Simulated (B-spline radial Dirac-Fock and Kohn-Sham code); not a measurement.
## Kohn-Sham estimates against Dirac-Fock for the levels of At

System: neutral astatine in the configuration [Xe] 4f14 5d10 6s2 6p5.

The density-functional columns are spherical, spin-unpolarised Dirac-Kohn-Sham results without Breit or QED terms: −ε is minus the orbital energy of the initial state and ΔSCF the difference of two total energies, and "half-occupied" is minus the orbital energy with half an electron removed (Slater transition state). The reference in the last column comes from ΔSCF Dirac-Fock with Breit, self-energy and vacuum polarisation, finite nucleus, configuration average. All numbers are from a radial finite-basis atomic code, in eV; a selection of levels is shown. For the 1s level of heavy atoms much of the gap between ΔSCF and the reference is the Breit and QED part, -558.7 eV here; for other levels the error of the functional can be larger.

| level | PBE0 −ε | LDA −ε | LDA ΔSCF | LDA half-occupied | Dirac-Fock |
| --- | --- | --- | --- | --- | --- |
| K | 95849.4 | 95597.9 | 96275.8 | 96277.2 | 95726.6 |
| L1 | 17404.2 | 17317.6 | 17444.9 | 17444.8 | 17495.2 |
| L2 | 16736.2 | 16668.1 | 16834.1 | 16833.9 | 16784.4 |
| L3 | 14135.5 | 14071.2 | 14205.6 | 14205.5 | 14214.4 |
| M1 | 4265.0 | 4224.2 | 4262.1 | 4262.0 | 4327.2 |
| M2 | 3961.3 | 3927.1 | 3968.1 | 3968.0 | 4008.6 |
| M3 | 3373.3 | 3341.8 | 3377.8 | 3377.6 | 3423.5 |
| M4 | 2877.9 | 2852.6 | 2896.2 | 2896.1 | 2910.8 |
| M5 | 2754.5 | 2729.4 | 2771.2 | 2771.1 | 2789.7 |
| N1 | 1015.0 | 993.8 | 1010.7 | 1010.7 | 1053.1 |
| N2 | 881.2 | 863.0 | 880.0 | 879.9 | 913.0 |
| N3 | 733.8 | 716.6 | 732.3 | 732.2 | 765.8 |
| N4 | 516.4 | 503.3 | 518.9 | 518.8 | 538.7 |
| N5 | 488.8 | 475.9 | 491.2 | 491.1 | 511.3 |
| N6 | 205.0 | 197.6 | 212.9 | 212.8 | 213.2 |
| N7 | 198.5 | 191.1 | 206.3 | 206.1 | 206.9 |
| O1 | 192.7 | 185.7 | 194.5 | 194.5 | 206.4 |
| O2 | 144.4 | 138.8 | 147.2 | 147.1 | 154.5 |
| O4 | 44.67 | 41.85 | 48.72 | 48.65 | 48.19 |
| O5 | 40.69 | 37.91 | 44.63 | 44.56 | 44.25 |
| P1 | 21.13 | 19.50 | 24.16 | 24.11 | 24.44 |
| P2,3 | 7.68 | 7.07 | 10.91 | 10.87 | 9.84 |

**Question.** Order the estimates of the K (1s) level by their distance from the Dirac-Fock value, nearest first.
A. LDA −ε
B. LDA ΔSCF
C. PBE0 −ε
D. LDA half-occupied

**Answer.** C (122.8 eV), A (128.6 eV), B (549.2 eV), D (550.6 eV).

An eigenvalue near the reference for a deep level is a cancellation of errors: it lacks relaxation, carries self-interaction and omits Breit and QED terms.

Values without a named source are computed, but for edge energies of neutral atoms, which are taken from tables.
